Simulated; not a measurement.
Coupled-cluster diagnostics for CdMe(vinyl) (C3H6Cd).

Geometry of the singlet (PBE-D4/def2-SVP):

```xyz
10

Cd    0.4342    0.1246   -0.3277
C     0.9288    1.1937   -2.0897
H     0.6399    2.2598   -1.9947
H     0.4027    0.7669   -2.9672
H     2.0196    1.1456   -2.2816
C    -0.0755   -0.9350    1.4238
C    -1.3230   -1.0038    1.9343
H     0.7171   -1.4776    1.9762
H    -2.1915   -0.5032    1.4691
H    -1.5523   -1.5709    2.8575
```

In the def2 sets Cd takes a core potential; there is no spin–orbit coupling. Correlated methods freeze 3 core orbitals; core or outer-core shells of Cd are correlated, in sets that lack core-valence functions.

(1) Estimate the CCSD(T) correlation energy, the shares of MP2 and (T), T1 and the reference's ⟨S²⟩ for: charge 0, singlet, own geometry in def2-TZVP; and the rough time on 4 threads of Arm Neoverse V1 on a shared host.

Answers

(1) 
| state | basis | correlation (eV) | MP2 share (%) | (T) share (%) | T1 | ⟨S²⟩ (pure) | wall time |
| --- | --- | --- | --- | --- | --- | --- | --- |
| charge 0, singlet, own geometry | def2-TZVP | -28.808 | 96.2 | 3.3 | 0.012 | 0.00 (0.00) | 60 s |
Customary marks for T1 are 0.02 (closed shells), 0.045 (open shells) and about 0.05 (3d metals). T1 stays under 0.02 throughout.
